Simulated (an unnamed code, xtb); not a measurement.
One start relaxed at several levels (xtb for GFN2-xTB, else the unnamed code in def2-TZVPD with def2 ECPs; the unnamed code runs restricted): [NbO2Cl2]−, start shape: square pyramidal with the centre at the apex.

```xyz
5

Nb     0.3569     0.4299     0.5999
Cl    -0.1213     1.4746    -1.8208
Cl    -2.2992     0.1064     0.4551
O      0.1843    -1.5378     1.2685
O      1.8792    -0.4730    -0.5027
```
Charge -1, spin multiplicity 1.

The start has about Cs symmetry, which a relaxation tends to keep; saddle points are then followed down their imaginary modes, and whether a run stops on one can hang on numerical noise. Bonds are judged by distance (1.2 times the sum of covalent radii, 1.32 for bridging hydrogen, 1.5 where pieces are held stiffly; atoms across a flat four-ring of two O, N, S or halogen bridges, and doubly bridged s-block atoms, are not joined).

```
level               first stationary point  lowering from it (kcal/mol)          final structure  point group  Cl–Nb bonds (Å)  Nb–O bonds (Å)  lowest mode (cm⁻¹)  rough cost (core-s, shared machine)
-----------  -----------------------------  ---------------------------  -----------------------  -----------  ---------------  --------------  ------------------  -----------------------------------
GFN2-xTB     first-order saddle, 165i cm⁻¹                         51.5  same bonds, tetrahedral          C2v   2.275 to 2.276           1.704                  97                                    -
PBE0-D3(BJ)  first-order saddle, 179i cm⁻¹                         62.2  same bonds, tetrahedral          C2v            2.391           1.727                  97                                  700
```
